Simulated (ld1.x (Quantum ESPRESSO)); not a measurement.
Building the PAW potential for radium (PBE, fully relativistic).

The input file (ld1.x (Quantum ESPRESSO) 7.5):

```
&input
   title='Ra', zed=88., rel=2, dft='PBE', iswitch=3,
   config='[Rn] 6d0 7s1.5 7p0', rel_dist='average',
   nld=5, rlderiv=4.75, eminld=-2.0, emaxld=5.0, deld=0.02
 /
 &inputp
   pseudotype=3, lpaw=.true., tm=.true., lloc=-2, rcloc=4.05,
   nlcc=.true., rcore=3.75,
   which_augfun='PSQ', rmatch_augfun_nc=.true.,
   file_pseudopw='Ra.UPF', file_wfcaegen='ae.wfc', file_wfcncgen='nc.wfc', file_beta='beta', file_chi='chi', file_wfcusgen='us.wfc'
 /
6
7S  1  0   1.50   0.00  2.85  4.00  0.0
7S  1  0   0.00   0.15  2.85  4.00  0.0
7P  2  1   0.00   0.00  3.55  4.40  0.0
7P  2  1   0.00   0.20  3.55  4.40  0.0
6D  3  2   0.00   0.00  3.40  3.90  0.0
6D  3  2   0.00   0.10  3.40  3.90  0.0
 &test
   configts(1)='6d0 7s1.5 7p0'
 /
```

Command:

```bash
ld1.x < Ra.in > Ra.out
```

The program printed (shortened: banner, matrices, multipoles, cross overlaps and the repeated all-electron block are left out):

```
[... start of the log left out ...]
      Wfc-us  7P rcutus= 4.361  Estimated cut-off energy=     8.84 Ry
      Wfc-us  7P rcutus= 4.361  Estimated cut-off energy=     4.43 Ry
      Wfc-us  7P rcutus= 4.361  Estimated cut-off energy=     4.09 Ry
      Wfc-us  6D rcutus= 3.946  Estimated cut-off energy=     7.35 Ry
      Wfc-us  6D rcutus= 3.946  Estimated cut-off energy=     7.31 Ry
      Wfc-us  6D rcutus= 3.946  Estimated cut-off energy=     9.58 Ry
      Wfc-us  6D rcutus= 3.946  Estimated cut-off energy=     9.04 Ry

     Required augmentation: PSQ   radius:    4.400000
      Problem with multipole  9  2: 10  2 l3=  4      0.0000431

     Q pseudized with Bessel functions
     Expected ecutrho=      38.9891 due to l1=  2   l2=  2

     Estimated PAW energy = -883.697887 Ryd

     ------------------- End of pseudopotential generation -------------------

     Computing logarithmic derivative in   4.73004

       Warning: n=1, l=0 expected 0 nodes, found 1
       Setting wfc to zero for this iteration
       (This warning will only be printed once per wavefunction)

       Zero norm: self consistency problem; state:  3 (l=  0, j=0.5)
       Zero norm: self consistency problem; state:  3 (l=  0, j=0.5)
       Zero norm: self consistency problem; state:  3 (l=  0, j=0.5)

 %%%%%%%%%%%%%%%%%%%%%%%%%%%%%%%%%%%%%%%%%%%%%%%%%%%%%%%%%%%%%%%%%%%%%%%%%%%%%%
     Error in routine run_pseudo (1):
     Errors in PS-KS equation
 %%%%%%%%%%%%%%%%%%%%%%%%%%%%%%%%%%%%%%%%%%%%%%%%%%%%%%%%%%%%%%%%%%%%%%%%%%%%%%

     stopping ...
```

The run stopped because the pseudo-atom solver did not find the valence states with the expected number of nodes, which is the usual sign of a ghost state.

The run took about 0.81 s on one core of a shared server CPU.
